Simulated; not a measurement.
A nudged elastic band was laid between two geometries of CH₄BFSi (8 atoms, charge 0, multiplicity 1).

These are results of RKS B3LYP-D4/def2-SVP, not measurements.

```json
{
  "movable images": "5",
  "climbing image": "yes",
  "spring": "5.0 eV/Å²",
  "optimiser": "quadratic models (default)",
  "start path": "through a guess of the saddle point",
  "force threshold": "0.03 eV/Å",
  "iteration limit": "60",
  "end points": "relaxed"
}
```

First end point:

```xyz
8
Properties=species:S:1:pos:R:3
C 0.148 1.124 -0.503
Si -0.792 -0.233 0.476
B 0.079 -1.928 0.241
F 0.162 -3.173 -0.039
H -0.460 2.044 -0.491
H 0.276 0.830 -1.556
H 1.134 1.357 -0.076
H -0.548 -0.022 1.948
```

Last end point:

```xyz
8
Properties=species:S:1:pos:R:3
C 0.195 1.110 -0.519
Si -0.879 -0.347 0.118
B 0.233 -1.871 0.473
F 0.603 -3.094 0.401
H 0.852 1.530 0.256
H -0.478 1.908 -0.872
H 0.810 0.797 -1.377
H -1.336 -0.032 1.520
```

Question: Which bonds break or form, and what moves?

Answer: No bond is made or broken. The dihedral H7–C1–Si2–B3 goes from -69 to 53°. The two ends are copies of one structure, up to a mirror image or an exchange of like atoms.

Question: What energy profile does the band end with?

Answer: The forces met the threshold. The highest image is number 3 of 0 to 6, 1.1 kcal/mol above the ends, which have the same energy within 2 meV. A vibrational analysis at the climbing image gives one clearly imaginary mode, 146i cm⁻¹: a first-order saddle point.

| image | path coordinate (Å) | energy (kcal/mol) | dihedral H7–C1–Si2–B3 (°) |
| --- | --- | --- | --- |
| 0 | 0.00 | 0.0 | -69 |
| 1 | 0.54 | 0.2 | -49 |
| 2 | 1.08 | 0.8 | -28 |
| 3 | 1.62 | 1.1 | -6 |
| 4 | 2.12 | 0.8 | 13 |
| 5 | 2.63 | 0.3 | 33 |
| 6 | 3.13 | 0.0 | 53 |

Question: What is the geometry of the highest image?

Answer: 
```xyz
8
Properties=species:S:1:pos:R:3
C 0.172 1.125 -0.536
Si -0.859 -0.318 0.215
B 0.198 -1.909 0.402
F 0.475 -3.154 0.289
H 0.094 2.000 0.128
H -0.232 1.407 -1.520
H 1.238 0.888 -0.657
H -1.087 -0.039 1.679
```

Question: What are the harmonic wavenumbers there?

Answer: 146i, 113, 213, 359, 463, 537, 648, 674, 784, 872, 1257, 1436, 1445, 1488, 2127, 3042, 3130, 3145 cm⁻¹.

Run time: 2.9 min on 1 thread of Arm Neoverse N1, with other jobs on the host, peak memory 0.15 GiB.
